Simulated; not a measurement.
Reactions of `[SeH][SiH]1BO1`.

Gas-phase electronic energies from the program, PBE0-D4/def2-TZVP geometries. CCSD(T)/CBS is the MP2 limit (def2-TZVPP, def2-QZVPP) plus CCSD(T) − MP2 in def2-TZVPP, frozen cores. This one scheme is used for every species. Functionals use def2-TZVPP. Elements past krypton have def2 core potentials. For Ga, In, Se outer-core shells are correlated without core-valence functions, which leaves a few kJ/mol of doubt a bond. Scalar relativity is left out up to krypton. Each species was taken in one conformer, which may not be the lowest.

```json
{"reaction": "`[SeH][SiH]1BO1` + `C=C(O)B[SiH3]` → `O[SiH]1BO1` + `C=C([SeH])B[SiH3]`", "ωB97X-V (kJ/mol)": "-42"}
{"reaction": "`[SeH][SiH]1BO1` + H₂Se → `[SeH][SeH]` + `B1O[SiH2]1`", "ωB97X-V (kJ/mol)": "69"}
{"reaction": "`[SeH][SiH]1BO1` + `[OH][Ga]([F])[F]` → `[F][Ga]([F])[SeH]` + `O[SiH]1BO1`", "ωB97X-V (kJ/mol)": "-85"}
{"reaction": "`[SeH][SiH]1BO1` + `[NH2][GaH2]` → `B1O[SiH2]1` + `[NH2][GaH][SeH]`", "ωB97X-V (kJ/mol)": "-35"}
{"reaction": "`[SeH][SiH]1BO1` + `[SiH3][InH2]` → `[SiH3][SiH]1BO1` + `[SeH][InH2]`", "ωB97X-V (kJ/mol)": "-29"}
{"reaction": "`[SeH][SiH]1BO1` + `COC(F)F` → `COC(F)[SeH]` + `F[SiH]1BO1`", "ωB97X-V (kJ/mol)": "-38"}
{"reaction": "`[SeH][SiH]1BO1` + trichlorosilane → `Cl[Si](Cl)(Cl)[SeH]` + `B1O[SiH2]1`", "ωB97X-V (kJ/mol)": "13"}
{"reaction": "`[SeH][SiH]1BO1` + `[SiH3]B1CN1` → `[SiH3]B1NC1[SeH]` + `B1O[SiH2]1`", "ωB97X-V (kJ/mol)": "101"}
{"reaction": "`[SeH][SiH]1BO1` + `B[SiH2]CS` → `B[SiH]1BO1` + `SC[SiH2][SeH]`", "ωB97X-V (kJ/mol)": "-9"}
{"reaction": "`[SeH][SiH]1BO1` + `N[SiH2][SiH2]N` → `N[SiH]1BO1` + `N[SiH2][SiH2][SeH]`", "ωB97X-V (kJ/mol)": "-27"}
```

Problem. Give the CCSD(T)/CBS values in the same order. (Estimate.)

Solution. The program gave: -50, 73, -83, -37, -30, -45, 13, 103, -13, -28 kJ/mol.

Largest T1 diagnostic: 0.021, for `B[SiH]1BO1`.

Wall-clock times of runs on species here (3 to 12 atoms): PBE0-D4/def2-TZVPP single point (27 runs), 0.45 to 6 s each on 2 to 4 threads; PBE0-D4/def2-TZVP vibrational analysis (24 runs), 4.5 s to 4.6 min each on 2 to 4 threads, plus one NVIDIA H100 GPU for one of the runs. They ran on various AMD EPYC, Arm Neoverse and Intel Xeon processors (where recorded). Some hosts and some GPUs were shared with other jobs. The program was a development build.
